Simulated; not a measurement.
A set of 12 reactions (ligand exchange), with CCSD(T)/CBS values in kJ/mol:

```json
{"reaction": "`[GeH3][CH2]N1C=C1` + `BNC` → `B[N](C)[GeH3]` + `CN1C=C1`", "ΔE": "-15.7"}
{"reaction": "`FB(F)[SeH]` + H₂S → `FB(F)S` + H₂Se", "ΔE": "-5.7"}
{"reaction": "`CN(C)[SiH3]` + `[OH][Al]([OH])[OH]` → `[OH][Al]([OH])[O][SiH3]` + `CNC`", "ΔE": "-63.4"}
{"reaction": "`BSB` + H₂Te → `B[TeH]` + `BS`", "ΔE": "-13.7"}
{"reaction": "`BC(F)C[SiH3]` + `[OH][Al]([OH])[SH]` → `[OH][Al]([SH])[O][SiH3]` + `BC(C)F`", "ΔE": "-117.8"}
{"reaction": "`O[SiH2][SiH](O)[SiH3]` + H–F → `O[SiH2][SiH](O)F` + SiH₄", "ΔE": "-150.5"}
{"reaction": "`ClBCl` + CH₃SH → `CSBCl` + HCl", "ΔE": "-2.3"}
{"reaction": "`[NH2][Ge][O][SiH3]` + CH₃SH → `C[S][Ge][NH2]` + `O[SiH3]`", "ΔE": "2.4"}
{"reaction": "`[GeH3][O][GeH3]` + `CC(O)=S` → `CC(=S)[O][GeH3]` + `[OH][GeH3]`", "ΔE": "33.8"}
{"reaction": "`C[SiH2]NCF` + HCl → `C[SiH2]Cl` + `NCF`", "ΔE": "-56.3"}
{"reaction": "`[CH3][GaH]/[N]=C\\[SiH3]` + `C=C(O)Cl` → `C=C(Cl)O[SiH3]` + `C=[N][GaH][CH3]`", "ΔE": "-96.6"}
{"reaction": "`BN[SiH]1CN1` + `[NH2][GeH3]` → `B[NH][GeH3]` + `N[SiH]1CN1`", "ΔE": "-10.9"}
```

Computed with an electronic-structure code on PBE0-D4/def2-TZVP structures; ΔE is electronic, products minus reactants. CCSD(T)/CBS adds triple-zeta CCSD(T) − MP2 to the extrapolated MP2 energy (def2 sets, frozen cores). This one scheme is used for every species. DFT in def2-TZVPP. B3LYP here is the variant with VWN-RPA as its local correlation; programs differ in this. def2 core potentials past Kr. For Ga, Ge, Se, Te outer-core shells are correlated without core-valence functions, which leaves a few kJ/mol of doubt a bond. Scalar relativity is left out up to krypton. Each species was taken in one conformer, which may not be the lowest.

**Question.** Give the mean, mean absolute and largest difference (level minus CCSD(T)/CBS, kJ/mol) for: PBE-D4, B3LYP-D4, ωB97X-V, ωB97M-V, r2SCAN, PBE0, B3LYP, SCS-MP2/def2-TZVPP, CCSD(T)/def2-TZVPP, HF/def2-QZVPP, MP2/def2-QZVPP, SCS-MP2/def2-QZVPP, HF/CBS(def2), CCSD/CBS(def2). (Estimate.)

**Answer.** The program gave:
```csv
level,mean,mean absolute,largest
PBE-D4,3.6,7.9,19.8
B3LYP-D4,-0.5,1.7,-4.5
ωB97X-V,0.7,2.6,6.8
ωB97M-V,0.5,2.8,-8.8
r2SCAN,-0.6,2.6,-5.7
PBE0,1.5,4.7,9.9
B3LYP,-1.8,4.7,-13.0
SCS-MP2/def2-TZVPP,-1.6,4.6,-13.6
CCSD(T)/def2-TZVPP,0.4,1.5,5.0
HF/def2-QZVPP,-6.7,16.5,-40.6
MP2/def2-QZVPP,-1.0,1.6,-5.8
SCS-MP2/def2-QZVPP,-2.0,4.2,-13.0
HF/CBS(def2),-6.8,16.6,-40.9
CCSD/CBS(def2),-0.7,2.2,-5.8
```

The largest T1 diagnostic in the set is 0.017, for `CC(O)=S` (customary mark 0.02).

CCSD(T)/CBS is a level of theory with its own doubt, and the functionals carry their triple-zeta basis error, so these figures describe this set and don't rank the functionals.

Wall-clock times of runs on species here (2 to 13 atoms): PBE-D4/def2-TZVPP single point (46 runs), 0.2 to 12 s each on 2 to 4 threads, plus one NVIDIA H100 GPU for one of the runs; B97M-V/def2-TZVPP single point (37 runs), 0.45 to 19 s each on 2 to 4 threads; PBE0-D4/def2-TZVP relaxation (46 runs), 0.6 s to 2.3 min each on 2 to 4 threads, plus one NVIDIA H100 GPU for 4 of the runs; PBE0-D4/def2-TZVP vibrational analysis (36 runs), 1.2 s to 5.4 min each on 2 to 4 threads, plus one NVIDIA H100 GPU for one of the runs. They ran on various AMD EPYC, Arm Neoverse and Intel Xeon processors (where recorded). Some hosts and some GPUs were shared with other jobs. The program was a development build.
